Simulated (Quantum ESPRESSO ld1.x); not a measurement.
The numbers below are computed, except where a source is named.
Fr4+, configuration [Hg] 6p3 (the NIST ground configuration). Code: ld1.x of Quantum ESPRESSO 7.5. Model: Dirac Kohn-Sham, PW91, spin-unpolarised, spherical densities, point nucleus; open shells fill j = l - 1/2 first.

Unscreened Slater integrals over Kohn-Sham orbitals (eV). Large and small components are both included.

| integral | value |
|---|---|
| F0(6p3/2,6p3/2) | 11.806 |
| F2(6p3/2,6p3/2) | 6.5197 |
| F0(6p3/2,6p1/2) | 12.345 |
| G2(6p3/2,6p1/2) | 6.5491 |
| F0(6p3/2,6s1/2) | 12.877 |
| G1(6p3/2,6s1/2) | 7.8470 |
| F0(6p3/2,5d5/2) | 14.311 |
| F2(6p3/2,5d5/2) | 4.8411 |
| G1(6p3/2,5d5/2) | 1.5511 |
| G3(6p3/2,5d5/2) | 1.4574 |
| F0(6p1/2,6p1/2) | 13.009 |
| F0(6p1/2,6s1/2) | 13.680 |
| G1(6p1/2,6s1/2) | 9.3855 |
| F0(6p1/2,5d5/2) | 15.540 |
| G3(6p1/2,5d5/2) | 2.1083 |
| F0(6s1/2,6s1/2) | 14.510 |
| F0(6s1/2,5d5/2) | 16.962 |
| G2(6s1/2,5d5/2) | 3.3496 |
| F0(5d5/2,5d5/2) | 23.508 |
| F2(5d5/2,5d5/2) | 12.448 |
| F4(5d5/2,5d5/2) | 8.4255 |

The calculation behind this took 0.83 s on one thread (processor not recorded).
